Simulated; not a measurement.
`BC(C)=O` + `[OH][SnH2][F]` → `[BH2][SnH]([OH])[F]` + `CC=O` at 700 K and 1 bar (formal exchange of groups at a B–C bond).

Program: an electronic-structure code. Geometries: PBE0-D4/def2-TZVP. ΔE: electronic, gas phase. CBS: MP2 limit from def2 TZ/QZ plus the TZ coupled-cluster correction, frozen cores. This one scheme is used for every species. Elements past krypton have def2 core potentials. For Sn outer-core shells are correlated without core-valence functions, which leaves a few kJ/mol of doubt a bond. One conformer a species, not always the lowest. Close contacts that the SMILES don't draw, and that count in the energies: O···B 1.75 Å in `BC(C)=O`.

```json
{"species": "`BC(C)=O`", "CCSD(T)/CBS energy (Eh)": "-179.04037", "H − E (kJ/mol)": "236.0", "S (J/(mol·K))": "381.3"}
{"species": "`[OH][SnH2][F]`", "CCSD(T)/CBS energy (Eh)": "-390.83308", "H − E (kJ/mol)": "129.4", "S (J/(mol·K))": "387.4"}
{"species": "`[BH2][SnH]([OH])[F]`", "CCSD(T)/CBS energy (Eh)": "-416.20311", "H − E (kJ/mol)": "181.9", "S (J/(mol·K))": "463.4"}
{"species": "`CC=O`", "CCSD(T)/CBS energy (Eh)": "-153.66816", "H − E (kJ/mol)": "189.2", "S (J/(mol·K))": "324.9"}
```

H − E and S are ideal-gas, rigid-rotor, harmonic terms from PBE0-D4/def2-TZVP, for one conformer and one mirror image of each species. 1 Eh = 2625.50 kJ/mol, R = 8.31446 J/(mol·K).

Question: By hand: ΔE, ΔH, ΔS and ΔG.

Answer: ΔE = (-416.20311) + (-153.66816) − (-179.04037) − (-390.83308) = 0.00218 Eh = 5.7 kJ/mol. Δ(H − E) = 181.9 + 189.2 − 236.0 − 129.4 = 5.7, so ΔH = 11.4 kJ/mol. ΔS = 463.4 + 324.9 − 381.3 − 387.4 = 19.6 J/(mol·K). ΔG = 11.4 − 700 × (19.6)/1000 = -2.3 kJ/mol.

Question: By hand: the equilibrium constant, and the temperature at which ΔG would vanish if ΔH and ΔS stayed fixed.

Answer: log₁₀ K = −ΔG/(RT ln 10) = 0.2. ΔG = 0 at ΔH/ΔS = 582 K, though so small a ΔS makes that figure unsure.

TΔS isn't small against ΔH here. The sign of ΔG lies within the doubt. A doubt of 5 kJ/mol in ΔE shifts log₁₀ K by 0.4 here. Other conformers and mirror images would add mixing entropy, several J/(mol·K) or more a flexible species. These are equilibria of isolated gas molecules and say nothing of rates. Largest T1 diagnostic: 0.017 (customary marks: 0.02 for closed shells, 0.045 for open ones).

Wall-clock times of runs on species here (6 to 9 atoms): PBE0-D4/def2-TZVP relaxation (4 runs), 12 s to 2.6 min each; PBE0-D4/def2-TZVP vibrational analysis (4 runs), 21 s to 1.9 min each. They ran on 2 to 4 threads of various AMD EPYC and Arm Neoverse processors. The hosts were shared with other jobs. The program was a development build.
